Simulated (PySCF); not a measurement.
Unrelated species, one level of theory. Computed, not measured: TDDFT CAM-B3LYP/def2-SVPD, vertical, gas phase, core orbitals frozen in the response (PySCF 2.14.0, density-fitted response routines). Geometries: GFN2-xTB; one conformer of each isolated species. Triplets are in the Tamm–Dancoff approximation. 'Strongest' means the level of largest summed f among the lowest 8 singlets; it needn't be the same kind of state in each.

Question: Rank by computed lowest singlet excitation energy, lowest first.
A. `Cl[SiH2]N1CCCC1`
B. `F[C@@H]1COCC12CC2`
C. `C/N=C\[C@H]1CC12CC2`
D. `CC[C@H](O)C1=C(F)C1`
E. `C(F)[C@@H]1C[C@@H](C=C)O1`
F. `CCC(=O)[SiH3]`

Answer: F (3.50 eV), C (4.92 eV), A (5.66 eV), D (6.15 eV), E (6.70 eV), B (7.38 eV).

```tsv
SMILES	S1 (eV)	f (S1)	T1 (eV)	gap (eV)	strongest (eV)	f (strongest)	S1 mainly
CCC(=O)[SiH3]	3.50	0.001	2.86	8.24	7.19	0.09	H→L (96%)
C/N=C\[C@H]1CC12CC2	4.92	0.001	4.17	9.21	7.05	0.31	H→L (84%)
Cl[SiH2]N1CCCC1	5.66	0.004	5.53	8.85	7.84	0.06	H→L+1 (90%)
CC[C@H](O)C1=C(F)C1	6.15	0.015	4.40	9.27	6.68	0.12	H→L (86%)
C=C[C@@H]1C[C@@H](CF)O1	6.70	0.036	4.43	9.89	7.31	0.38	H→L (69%)
F[C@@H]1COCC12CC2	7.38	0.006	7.15	10.46	8.07	0.04	H→L+1 (56%)
```

H and L stand for HOMO and LUMO.

Mean S1 by what the SMILES shows (count): single bonds only 6.52 eV (2); a double or triple bond but no aromatic ring 5.32 eV (4).

- `CCC(=O)[SiH3]`: S1 has the pattern of n→π* at C=O.
- `C/N=C\[C@H]1CC12CC2`: Löwdin shares by element: HOMO nitrogen 56%, carbon 29% or more; LUMO carbon 38% or more, nitrogen 26% (atoms not listed hold the other 37%).
- `Cl[SiH2]N1CCCC1`: Löwdin shares by element: HOMO nitrogen 52%, carbon 18% or more, silicon 8% (atoms not listed hold the other 22%); LUMO carbon 24% or more, silicon 22% (atoms not listed hold the other 54%).
- `CC[C@H](O)C1=C(F)C1`: Löwdin shares by element: HOMO carbon 66% or more, fluorine 9% (atoms not listed hold the other 25%); LUMO carbon 27% or more, oxygen 11%, hydrogen 9% or more (atoms not listed hold the other 52%).
- `C=C[C@@H]1C[C@@H](CF)O1`: Löwdin shares by element: HOMO carbon 40% or more, oxygen 34% (atoms not listed hold the other 26%); LUMO carbon 57% or more, hydrogen 6% or more, oxygen 6% (atoms not listed hold the other 32%).
- `F[C@@H]1COCC12CC2`: Löwdin shares by element: HOMO oxygen 55%, carbon 19% or more, hydrogen 7% or more (atoms not listed hold the other 19%); LUMO carbon 39% or more (atoms not listed hold the other 61%).

Time and hardware: 6 timed runs behind this (TDDFT CAM-B3LYP/def2-SVPD; inputs of 13 to 19 atoms) took 27 s to 4.6 min of wall time each (median 74 s), on one thread of various Arm Neoverse and Intel Xeon processors (where recorded). Some hosts were shared, so the times are rough.
